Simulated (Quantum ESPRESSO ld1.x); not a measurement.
Q: The table gives one normalised radial function P(r) = r R(r) of Pa63+ in [Ar] 3d10 (r in bohr). All-electron calculation, scalar-relativistic Kohn-Sham, LDA (Slater exchange, VWN5 correlation), spin-polarised, spherical densities, point nucleus. Program: ld1.x of Quantum ESPRESSO 7.5.

r	P
0.000612	0.0173
0.0008495	0.0292
0.00117	0.0488
0.001624	0.0825
0.002236	0.1373
0.003105	0.2303
0.004275	0.3781
0.005935	0.6198
0.008173	0.9821
0.01135	1.5226
0.01563	2.2272
0.02169	3.0687
0.02987	3.8154
0.04147	4.1674
0.05711	3.7906
0.07927	2.6683
0.1092	1.3520
0.1515	0.4204
0.2087	0.0719
0.2897	0.0049
0.399	0.0001

Which n and l does it have? It may be an empty orbital.

A: n = 2, l = 1: the number of nodes gives n - l - 1 = 0, the rise at small r (about r^(l+1), flatter next to the nucleus through relativity) gives l, and the extent must fit the shell. The curve is that of 2p. 2p: eigenvalue -21458 eV, 0 radial nodes, <r> = 0.0540 bohr, 90 % of the charge inside 0.0882 bohr.

Cost: the run behind this took 0.64 s (wall time) on one thread (processor not recorded).
